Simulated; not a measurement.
Final energies of Mo(O)2Cl ([O]=[Mo](=[O])[Cl]) in kcal/mol relative to the state "doublet", each level at its own relaxed geometry (unnamed code in def2-TZVP with def2 ECPs; the program runs unrestricted). An optimiser finds the nearest stationary point, so a lower structure may exist.

The multiplicity alone is fixed; the levels may sit in different spatial states of the open shells.

The structure taken as zero, at PBE0/def2-TZVP with def2 ECPs:

```xyz
4

Mo     0.1639     0.1167     0.2411
O      1.5455    -0.6030    -0.3695
O     -0.6478    -0.9188     1.2747
Cl    -1.0617     1.4050    -1.1464
```
Charge 0, spin multiplicity 2.

```json
[
 {"state": "quartet", "ends at PBE0 as": "bonds of the start, trigonal planar (Cs)", "PBE": "65.3", "r2SCAN": "59.9", "B3LYP (VWN5)": "56.3", "PBE0": "[?]"},
 {"state": "doublet", "ends at PBE0 as": "bonds of the start, pyramidal, angles summing to 347° (Cs)", "PBE": "0.0", "r2SCAN": "0.0", "B3LYP (VWN5)": "0.0", "PBE0": "0.0"}
]
```

Estimate the withheld PBE0 energies.


- quartet, PBE0: 55.1

Spin–orbit coupling is left out, which matters for heavy atoms.
